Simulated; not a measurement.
Species: neutral rutherfordium. Configuration: [Rn] 5f14 6d2 7s2 (the NIST ground configuration). Method: scalar-relativistic Kohn-Sham, LDA (Slater exchange, VWN5 correlation), spin-polarised, spherical densities, finite nucleus; open shells are filled with parallel spins first (spin-orbit coupling, left out, can overturn this in heavy ions); Fermi nuclear charge, rms radius 5.95 fm (estimated from 0.836 A^(1/3) + 0.57 fm); hard spherical wall at 3.5 bohr; computed with a radial shooting solver on a logarithmic mesh with Libxc functionals.

Unscreened Slater integrals over Kohn-Sham orbitals (cm^-1). They are taken over the spin-up orbitals. Empty in this configuration: 7p.

integral,value
"F0(7s,7s)",90836
"F0(7s,6d)",95388
"G2(7s,6d)",38797
"F0(7s,5f)",110760
"G3(7s,5f)",9149.8
"F0(7s,6p)",102700
"G1(7s,6p)",17768
"F0(7s,7p)",89706
"G1(7s,7p)",52010
"F0(6d,6d)",102830
"F2(6d,6d)",59038
"F4(6d,6d)",40805
"F0(6d,5f)",122770
"F2(6d,5f)",39375
"F4(6d,5f)",20386
"G1(6d,5f)",19132
"G3(6d,5f)",15201
"G5(6d,5f)",11675
"F0(6d,6p)",113780
"F2(6d,6p)",58057
"G1(6d,6p)",65509
"G3(6d,6p)",41588
"F0(6d,7p)",94147
"F2(6d,7p)",47466
"G1(6d,7p)",22710
"G3(6d,7p)",21823
"F0(5f,5f)",209750
"F2(5f,5f)",103870
"F4(5f,5f)",67953
"F6(5f,5f)",49976
"F0(5f,6p)",155390
"F2(5f,6p)",64668
"G2(5f,6p)",38597
"G4(5f,6p)",28849
"F0(5f,7p)",113220
"F2(5f,7p)",34333
"G2(5f,7p)",11565
"G4(5f,7p)",10686
"F0(6p,6p)",134380
"F2(6p,6p)",73495
"F0(6p,7p)",102820
"F2(6p,7p)",43266
"G0(6p,7p)",10061
"G2(6p,7p)",15498
"F0(7p,7p)",89358
"F2(7p,7p)",48143

Derived for the open shells (J is the average intra-shell exchange parameter used in DFT+U). 6d: Racah B = F2/49 - 5 F4/441 = 742.2 cm^-1, C = 35 F4/441 = 3238 cm^-1, C/B = 4.36, F4/F2 = 0.691, J = (F2 + F4)/14 = 7132 cm^-1.

Timing: the calculation behind this took 0.43 s of wall time on one thread (processor not recorded).
